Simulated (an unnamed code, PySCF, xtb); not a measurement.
Energy difference 2 R1 → P1, each structure at its B3LYP-D3(BJ)/def2-TZVP stationary point, reached from a drawn start (curvature not checked).
R1: H2 (SMILES [H][H]), charge 0, multiplicity 1.
P1, H4 (SMILES [H][H].[H][H]) (charge 0, multiplicity 1):
```xyz
4

H      0.0000     0.3720    -1.8600
H      0.0000    -0.3720    -1.8600
H      0.0000     0.3720     1.8600
H      0.0000    -0.3720     1.8600
```

```json
[
 {"level": "GFN2-xTB", "reaction energy (kJ/mol)": "0.0", "minus CCSD(T)/aug-cc-pVQZ": "0.1"},
 {"level": "PBE-D3(BJ)/def2-TZVPPD", "reaction energy (kJ/mol)": "-0.5", "minus CCSD(T)/aug-cc-pVQZ": "-0.3"},
 {"level": "BLYP/def2-TZVPPD", "reaction energy (kJ/mol)": "0.5", "minus CCSD(T)/aug-cc-pVQZ": "0.7"},
 {"level": "revPBE/def2-TZVPPD", "reaction energy (kJ/mol)": "-0.1", "minus CCSD(T)/aug-cc-pVQZ": "0.1"},
 {"level": "revPBE-D3(BJ)/def2-TZVPPD", "reaction energy (kJ/mol)": "-0.4", "minus CCSD(T)/aug-cc-pVQZ": "-0.3"},
 {"level": "B3LYP/def2-TZVPPD", "reaction energy (kJ/mol)": "0.3", "minus CCSD(T)/aug-cc-pVQZ": "0.5"},
 {"level": "B3LYP-D4/def2-TZVPPD", "reaction energy (kJ/mol)": "0.0", "minus CCSD(T)/aug-cc-pVQZ": "0.2"},
 {"level": "PBE0-D3(BJ)/def2-TZVPPD", "reaction energy (kJ/mol)": "-0.4", "minus CCSD(T)/aug-cc-pVQZ": "-0.2"},
 {"level": "wB97M-V/def2-TZVPPD", "reaction energy (kJ/mol)": "-0.1", "minus CCSD(T)/aug-cc-pVQZ": "0.0"},
 {"level": "B2PLYP-D3(BJ)/def2-TZVPPD", "reaction energy (kJ/mol)": "0.0", "minus CCSD(T)/aug-cc-pVQZ": "0.2"},
 {"level": "B2PLYP-D4/def2-TZVPPD", "reaction energy (kJ/mol)": "0.0", "minus CCSD(T)/aug-cc-pVQZ": "0.2"},
 {"level": "MP2/aug-cc-pVTZ", "reaction energy (kJ/mol)": "-0.1", "minus CCSD(T)/aug-cc-pVQZ": "0.0"},
 {"level": "CCSD/aug-cc-pVTZ", "reaction energy (kJ/mol)": "-0.1", "minus CCSD(T)/aug-cc-pVQZ": "0.0"},
 {"level": "CCSD(T)/aug-cc-pVQZ", "reaction energy (kJ/mol)": "-0.1", "minus CCSD(T)/aug-cc-pVQZ": "0.0"}
]
```

 The comparison column counts from a level with limits of its own.

P less R. No zero-point or thermal terms. One arrangement of each flexible species, with no search for the lowest. No counterpoise correction.

Programs: the unnamed code with Gaussian orbitals; PySCF for the D3/D4 terms; xtb for the GFN methods. Each number belongs to the level named beside it.
